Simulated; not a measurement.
# Molecular dynamics of CH4Cl2Si

The input (input.yaml):

```yaml
crystal:
  periodic: [false, false, false]
  atoms:
    - { symbol: Si, position_ang: [-0.544169, -0.093394, 0.402011] }
    - { symbol: H, position_ang: [0.946973, -0.152059, 1.289024] }
    - { symbol: Cl, position_ang: [2.267494, 0.263539, 0.663832] }
    - { symbol: C, position_ang: [-0.914736, 1.484934, -0.572746] }
    - { symbol: H, position_ang: [-1.99532, 1.532214, -0.802371] }
    - { symbol: H, position_ang: [-0.642076, 2.374418, 0.019502] }
    - { symbol: H, position_ang: [-0.365843, 1.504678, -1.529718] }
    - { symbol: Cl, position_ang: [-0.875423, -1.641129, -0.969632] }
basis:
  gaussian: { orbitals: "6-31G*" }
hamiltonian:
  xc: pbe
md:
  timestep: 0.5
  n_steps: 200
  ensemble: nve
  temperature: 100.0
  initial_velocities: maxwell_boltzmann
  seed: 3059
```

Launched with:

```bash
$ dft run input.yaml --threads 1 --pin off --max-ram 2048MiB --backend cpu --events-out ev --progress --plain --runs-dir out
```

It starts at the highest image of a converged band. Of that band: Neighbouring images differ by up to 1.7 eV, so the band resolves the path poorly. A vibrational analysis at the climbing image gives one clearly imaginary mode, 279i cm⁻¹: a first-order saddle point.

Output, in part (one step line in 3, the closing report, with atoms numbered from 0):

```
md step     0: t =     0.00 fs  T =   100.0 K  F+E_penalty+E_count = -34007.96908586 eV  E_kin = 0.077556 eV  conserved = -34007.89152986 eV  (27 SCF iters)
md step     3: t =     1.50 fs  T =    89.9 K  F+E_penalty+E_count = -34007.96123397 eV  E_kin = 0.069742 eV  conserved = -34007.89149187 eV  (33 SCF iters)
md step     6: t =     3.00 fs  T =    66.9 K  F+E_penalty+E_count = -34007.94327947 eV  E_kin = 0.051864 eV  conserved = -34007.89141510 eV  (32 SCF iters)
md step     9: t =     4.50 fs  T =    44.1 K  F+E_penalty+E_count = -34007.92557259 eV  E_kin = 0.034213 eV  conserved = -34007.89135958 eV  (23 SCF iters)
md step    12: t =     6.00 fs  T =    31.9 K  F+E_penalty+E_count = -34007.91604482 eV  E_kin = 0.024709 eV  conserved = -34007.89133545 eV  (24 SCF iters)
md step    15: t =     7.50 fs  T =    34.5 K  F+E_penalty+E_count = -34007.91814025 eV  E_kin = 0.026795 eV  conserved = -34007.89134549 eV  (23 SCF iters)
md step    18: t =     9.00 fs  T =    50.1 K  F+E_penalty+E_count = -34007.93027947 eV  E_kin = 0.038879 eV  conserved = -34007.89140017 eV  (33 SCF iters)
md step    21: t =    10.50 fs  T =    68.8 K  F+E_penalty+E_count = -34007.94484980 eV  E_kin = 0.053376 eV  conserved = -34007.89147405 eV  (33 SCF iters)
md step    24: t =    12.00 fs  T =    77.9 K  F+E_penalty+E_count = -34007.95189709 eV  E_kin = 0.060392 eV  conserved = -34007.89150475 eV  (32 SCF iters)
md step    27: t =    13.50 fs  T =    71.8 K  F+E_penalty+E_count = -34007.94711990 eV  E_kin = 0.055649 eV  conserved = -34007.89147057 eV  (32 SCF iters)
md step    30: t =    15.00 fs  T =    55.9 K  F+E_penalty+E_count = -34007.93474136 eV  E_kin = 0.043327 eV  conserved = -34007.89141460 eV  (32 SCF iters)
md step    33: t =    16.50 fs  T =    40.1 K  F+E_penalty+E_count = -34007.92245077 eV  E_kin = 0.031084 eV  conserved = -34007.89136717 eV  (24 SCF iters)
md step    36: t =    18.00 fs  T =    33.1 K  F+E_penalty+E_count = -34007.91702900 eV  E_kin = 0.025691 eV  conserved = -34007.89133759 eV  (23 SCF iters)
md step    39: t =    19.50 fs  T =    40.1 K  F+E_penalty+E_count = -34007.92243240 eV  E_kin = 0.031083 eV  conserved = -34007.89134949 eV  (28 SCF iters)
md step    42: t =    21.00 fs  T =    58.5 K  F+E_penalty+E_count = -34007.93680288 eV  E_kin = 0.045395 eV  conserved = -34007.89140805 eV  (32 SCF iters)
md step    45: t =    22.50 fs  T =    78.4 K  F+E_penalty+E_count = -34007.95227357 eV  E_kin = 0.060807 eV  conserved = -34007.89146645 eV  (31 SCF iters)
md step    48: t =    24.00 fs  T =    89.5 K  F+E_penalty+E_count = -34007.96093367 eV  E_kin = 0.069448 eV  conserved = -34007.89148599 eV  (31 SCF iters)
md step    51: t =    25.50 fs  T =    88.2 K  F+E_penalty+E_count = -34007.95987297 eV  E_kin = 0.068396 eV  conserved = -34007.89147745 eV  (31 SCF iters)
md step    54: t =    27.00 fs  T =    76.0 K  F+E_penalty+E_count = -34007.95039616 eV  E_kin = 0.058950 eV  conserved = -34007.89144636 eV  (32 SCF iters)
md step    57: t =    28.50 fs  T =    59.0 K  F+E_penalty+E_count = -34007.93715521 eV  E_kin = 0.045761 eV  conserved = -34007.89139421 eV  (31 SCF iters)
md step    60: t =    30.00 fs  T =    46.4 K  F+E_penalty+E_count = -34007.92736323 eV  E_kin = 0.036006 eV  conserved = -34007.89135695 eV  (30 SCF iters)
md step    63: t =    31.50 fs  T =    44.8 K  F+E_penalty+E_count = -34007.92608929 eV  E_kin = 0.034723 eV  conserved = -34007.89136625 eV  (29 SCF iters)
md step    66: t =    33.00 fs  T =    52.7 K  F+E_penalty+E_count = -34007.93226326 eV  E_kin = 0.040859 eV  conserved = -34007.89140430 eV  (31 SCF iters)
md step    69: t =    34.50 fs  T =    63.7 K  F+E_penalty+E_count = -34007.94080277 eV  E_kin = 0.049365 eV  conserved = -34007.89143782 eV  (30 SCF iters)
md step    72: t =    36.00 fs  T =    71.4 K  F+E_penalty+E_count = -34007.94681751 eV  E_kin = 0.055354 eV  conserved = -34007.89146359 eV  (31 SCF iters)
md step    75: t =    37.50 fs  T =    71.3 K  F+E_penalty+E_count = -34007.94678094 eV  E_kin = 0.055313 eV  conserved = -34007.89146757 eV  (30 SCF iters)
md step    78: t =    39.00 fs  T =    63.3 K  F+E_penalty+E_count = -34007.94048656 eV  E_kin = 0.049057 eV  conserved = -34007.89142911 eV  (30 SCF iters)
md step    81: t =    40.50 fs  T =    53.8 K  F+E_penalty+E_count = -34007.93309924 eV  E_kin = 0.041718 eV  conserved = -34007.89138164 eV  (30 SCF iters)
md step    84: t =    42.00 fs  T =    50.8 K  F+E_penalty+E_count = -34007.93081068 eV  E_kin = 0.039436 eV  conserved = -34007.89137492 eV  (31 SCF iters)
md step    87: t =    43.50 fs  T =    55.8 K  F+E_penalty+E_count = -34007.93465421 eV  E_kin = 0.043253 eV  conserved = -34007.89140109 eV  (32 SCF iters)
md step    90: t =    45.00 fs  T =    64.4 K  F+E_penalty+E_count = -34007.94134465 eV  E_kin = 0.049925 eV  conserved = -34007.89142012 eV  (31 SCF iters)
md step    93: t =    46.50 fs  T =    73.0 K  F+E_penalty+E_count = -34007.94804632 eV  E_kin = 0.056609 eV  conserved = -34007.89143693 eV  (32 SCF iters)
md step    96: t =    48.00 fs  T =    78.3 K  F+E_penalty+E_count = -34007.95222060 eV  E_kin = 0.060760 eV  conserved = -34007.89146073 eV  (28 SCF iters)
md step    99: t =    49.50 fs  T =    76.9 K  F+E_penalty+E_count = -34007.95106907 eV  E_kin = 0.059617 eV  conserved = -34007.89145168 eV  (30 SCF iters)
md step   102: t =    51.00 fs  T =    70.4 K  F+E_penalty+E_count = -34007.94598500 eV  E_kin = 0.054577 eV  conserved = -34007.89140800 eV  (30 SCF iters)
md step   105: t =    52.50 fs  T =    66.0 K  F+E_penalty+E_count = -34007.94258759 eV  E_kin = 0.051204 eV  conserved = -34007.89138378 eV  (29 SCF iters)
md step   108: t =    54.00 fs  T =    67.9 K  F+E_penalty+E_count = -34007.94406858 eV  E_kin = 0.052666 eV  conserved = -34007.89140231 eV  (30 SCF iters)
md step   111: t =    55.50 fs  T =    73.2 K  F+E_penalty+E_count = -34007.94820057 eV  E_kin = 0.056772 eV  conserved = -34007.89142906 eV  (31 SCF iters)
md step   114: t =    57.00 fs  T =    77.3 K  F+E_penalty+E_count = -34007.95139394 eV  E_kin = 0.059951 eV  conserved = -34007.89144253 eV  (30 SCF iters)
md step   117: t =    58.50 fs  T =    77.4 K  F+E_penalty+E_count = -34007.95149325 eV  E_kin = 0.060039 eV  conserved = -34007.89145429 eV  (30 SCF iters)
md step   120: t =    60.00 fs  T =    71.8 K  F+E_penalty+E_count = -34007.94709599 eV  E_kin = 0.055653 eV  conserved = -34007.89144299 eV  (30 SCF iters)
md step   123: t =    61.50 fs  T =    62.7 K  F+E_penalty+E_count = -34007.94003289 eV  E_kin = 0.048636 eV  conserved = -34007.89139655 eV  (24 SCF iters)
md step   126: t =    63.00 fs  T =    58.0 K  F+E_penalty+E_count = -34007.93636480 eV  E_kin = 0.045000 eV  conserved = -34007.89136492 eV  (23 SCF iters)
md step   129: t =    64.50 fs  T =    62.9 K  F+E_penalty+E_count = -34007.94017506 eV  E_kin = 0.048790 eV  conserved = -34007.89138527 eV  (31 SCF iters)
md step   132: t =    66.00 fs  T =    74.1 K  F+E_penalty+E_count = -34007.94889933 eV  E_kin = 0.057473 eV  conserved = -34007.89142620 eV  (30 SCF iters)
md step   135: t =    67.50 fs  T =    84.7 K  F+E_penalty+E_count = -34007.95714292 eV  E_kin = 0.065696 eV  conserved = -34007.89144724 eV  (31 SCF iters)
md step   138: t =    69.00 fs  T =    90.5 K  F+E_penalty+E_count = -34007.96163724 eV  E_kin = 0.070176 eV  conserved = -34007.89146115 eV  (32 SCF iters)
md step   141: t =    70.50 fs  T =    88.9 K  F+E_penalty+E_count = -34007.96044193 eV  E_kin = 0.068979 eV  conserved = -34007.89146336 eV  (31 SCF iters)
md step   144: t =    72.00 fs  T =    80.2 K  F+E_penalty+E_count = -34007.95364038 eV  E_kin = 0.062215 eV  conserved = -34007.89142515 eV  (31 SCF iters)
md step   147: t =    73.50 fs  T =    70.7 K  F+E_penalty+E_count = -34007.94623788 eV  E_kin = 0.054859 eV  conserved = -34007.89137922 eV  (22 SCF iters)
md step   150: t =    75.00 fs  T =    68.0 K  F+E_penalty+E_count = -34007.94414951 eV  E_kin = 0.052775 eV  conserved = -34007.89137476 eV  (22 SCF iters)
md step   153: t =    76.50 fs  T =    73.3 K  F+E_penalty+E_count = -34007.94822114 eV  E_kin = 0.056825 eV  conserved = -34007.89139648 eV  (32 SCF iters)
md step   156: t =    78.00 fs  T =    82.9 K  F+E_penalty+E_count = -34007.95573625 eV  E_kin = 0.064326 eV  conserved = -34007.89141062 eV  (31 SCF iters)
md step   159: t =    79.50 fs  T =    94.0 K  F+E_penalty+E_count = -34007.96432563 eV  E_kin = 0.072889 eV  conserved = -34007.89143652 eV  (32 SCF iters)
md step   162: t =    81.00 fs  T =   101.5 K  F+E_penalty+E_count = -34007.97018572 eV  E_kin = 0.078707 eV  conserved = -34007.89147836 eV  (31 SCF iters)
md step   165: t =    82.50 fs  T =    98.9 K  F+E_penalty+E_count = -34007.96819044 eV  E_kin = 0.076712 eV  conserved = -34007.89147845 eV  (31 SCF iters)
md step   168: t =    84.00 fs  T =    86.5 K  F+E_penalty+E_count = -34007.95851233 eV  E_kin = 0.067080 eV  conserved = -34007.89143188 eV  (30 SCF iters)
md step   171: t =    85.50 fs  T =    72.0 K  F+E_penalty+E_count = -34007.94720489 eV  E_kin = 0.055811 eV  conserved = -34007.89139389 eV  (29 SCF iters)
md step   174: t =    87.00 fs  T =    62.3 K  F+E_penalty+E_count = -34007.93970517 eV  E_kin = 0.048331 eV  conserved = -34007.89137409 eV  (27 SCF iters)
md step   177: t =    88.50 fs  T =    61.9 K  F+E_penalty+E_count = -34007.93933182 eV  E_kin = 0.047983 eV  conserved = -34007.89134910 eV  (31 SCF iters)
md step   180: t =    90.00 fs  T =    74.5 K  F+E_penalty+E_count = -34007.94916188 eV  E_kin = 0.057799 eV  conserved = -34007.89136260 eV  (22 SCF iters)
md step   183: t =    91.50 fs  T =    97.0 K  F+E_penalty+E_count = -34007.96671743 eV  E_kin = 0.075265 eV  conserved = -34007.89145215 eV  (31 SCF iters)
md step   186: t =    93.00 fs  T =   114.4 K  F+E_penalty+E_count = -34007.98028729 eV  E_kin = 0.088762 eV  conserved = -34007.89152522 eV  (30 SCF iters)
md step   189: t =    94.50 fs  T =   114.6 K  F+E_penalty+E_count = -34007.98040582 eV  E_kin = 0.088906 eV  conserved = -34007.89150004 eV  (30 SCF iters)
md step   192: t =    96.00 fs  T =   101.2 K  F+E_penalty+E_count = -34007.96989413 eV  E_kin = 0.078461 eV  conserved = -34007.89143357 eV  (31 SCF iters)
md step   195: t =    97.50 fs  T =    85.1 K  F+E_penalty+E_count = -34007.95741653 eV  E_kin = 0.066024 eV  conserved = -34007.89139295 eV  (30 SCF iters)
md step   198: t =    99.00 fs  T =    74.3 K  F+E_penalty+E_count = -34007.94900384 eV  E_kin = 0.057640 eV  conserved = -34007.89136388 eV  (31 SCF iters)
md step   200: t =   100.00 fs  T =    72.7 K  F+E_penalty+E_count = -34007.94776533 eV  E_kin = 0.056419 eV  conserved = -34007.89134660 eV  (28 SCF iters)
Total energy: -34007.94779529 eV, -1249.7690300619 hartree
Atom 0 at    -0.684338    -0.127042     0.399442 Å, force     0.166059     0.120260     0.061453 eV/Å
Atom 1 at     1.292630    -0.130232     1.236227 Å, force     0.175525     0.124337    -0.117530 eV/Å
Atom 2 at     2.486329     0.318649     0.741305 Å, force    -0.191225    -0.112552     0.144782 eV/Å
Atom 3 at    -1.003756     1.434346    -0.651216 Å, force     0.254769    -0.312811     0.825659 eV/Å
Atom 4 at    -2.062464     1.700513    -0.482395 Å, force    -0.151165     0.016876    -0.491345 eV/Å
Atom 5 at    -0.425664     2.249147    -0.191747 Å, force     0.162453     0.182067    -0.032422 eV/Å
Atom 6 at    -0.702007     1.290849    -1.693621 Å, force    -0.338383     0.168275    -0.268774 eV/Å
Atom 7 at    -0.957564    -1.648206    -1.015413 Å, force    -0.078033    -0.186452    -0.121823 eV/Å
Dipole moment:    -0.431599     0.324977     0.033177 e Å
```

All steps were run. The conserved energy stayed within 0.025 meV per atom of its start (net change 0.023 meV per atom), so the integration is sound. A run of 0.1 ps of so small a system gives no equilibrium averages. The orbitals stay closed-shell, which can raise the energy where a bond breaks towards radicals; this wasn't checked here.

Between its relaxed ends the band would form H2–Cl3 and break Si1–H2, Si1–Cl3. These pairs go: H2–Cl3 1.52 → 1.37 Å, Si1–H2 1.74 → 2.15 Å, Si1–Cl3 2.85 → 3.22 Å. In the last frame they stand as after the step (other bonds may differ from the relaxed reactants and products). It ends as CH3ClSi + ClH. Pairs count as bonded within 1.25 times the sum of covalent radii (0.12 Å more for H–H).

Last frame:

```xyz
8
Properties=species:S:1:pos:R:3
Si -0.684 -0.127 0.399
H 1.293 -0.130 1.236
Cl 2.486 0.319 0.741
C -1.004 1.434 -0.651
H -2.062 1.700 -0.482
H -0.426 2.249 -0.192
H -0.702 1.291 -1.694
Cl -0.958 -1.648 -1.015
```

Run time: 8.6 min on 1 thread of Arm Neoverse V1 (shared host), peak memory 0.11 GiB.
